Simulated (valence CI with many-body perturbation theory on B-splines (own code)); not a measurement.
Results of a calculation; reference values are marked as such.
**Sensitivity of CI+MBPT for Ra7+**

Level of theory: configuration interaction combined with many-body perturbation theory (CI+MBPT): three valence electrons over a frozen Dirac-Fock core [Xe] 4f14 5d10, radial functions for each j: 6 s, 6 p, 5 d, 3 f, 1 g, with the one-electron correlation potential Σ1 (screened to all orders), the two-electron term Σ2, the three-electron term Σ3, Breit, model QED; selected single and double excitations, second order for the rest, scaled by the run's own slope (own B-spline code, finite nucleus).

No measured spectrum was set against this ion. As an estimate, levels hold to about 250 cm⁻¹ or 0.2 % of their energy and the worst to 1 %, as in measured heavy ions of charge 2 to 7; those with d or f electrons hold less well.

The reference run has the lowest level (6s^2 6p1/2) J=1/2 and an ionisation energy of 97.3425 eV. Its largest variational space holds 3626 state functions.

Levels are named by their leading jj configuration (3d3/2^4 stands for four electrons in 3d with j = 3/2), which in mixed levels can hold well under half, so a name can repeat and another be missing. Letters in brackets count levels of one name in rising energy.

Changed runs:
A. Breit term on → off; QED terms on → off
B. size limit of the variational space 10000 → 1500; second order for the rest on → off
C. natural orbitals for correlation on → off; logarithmic knot step 0.27 → 0.2
D. box radius (bohr) 13.131 → 1.89 (bad on purpose)

Excitation energies of the reference run in cm⁻¹, and shifts in cm⁻¹:

```
                     Level  Reference        A         B        C
        (6s^2 6p3/2) J=3/2      64503     +654      +4.4      -68
        (6s 6p1/2^2) J=1/2     128519     +482      +0.1     -209
(6s 6p1/2 6p3/2) J=3/2 [a]     175810    +1079       +15     -571
    (6s 6p1/2 6p3/2) J=5/2     187900    +1111       +49     -267
        (5f5/2 6s^2) J=5/2     196660    +1697      +6.8     +671
        (5f7/2 6s^2) J=7/2     199840    +1806      +4.9     +637
(6s 6p1/2 6p3/2) J=3/2 [b]     203948    +1103       +24      +84
    (6s 6p1/2 6p3/2) J=1/2     210996    +1032      +3.4     +387
        (6s 6p3/2^2) J=5/2     245073    +1608       +37     -353
        (6s^2 6d3/2) J=3/2     254187    +1080       +21     +106
        (6s^2 6d5/2) J=5/2     269511    +1277       +41     +162
        (6s 6p3/2^2) J=1/2     277948    +1690      +2.4     +653
    Ionisation energy (eV)    97.3425  +0.1352  -0.00014  -0.0547
```

Run D: It gave no result. The program said: "need at least one array to concatenate".

Run times: 5 timed runs behind this (1 unconverged or failed) lasted 44 s to 1.8 min of wall time each (median 79 s), on one thread of Arm Neoverse V1. The hosts were shared with other jobs.
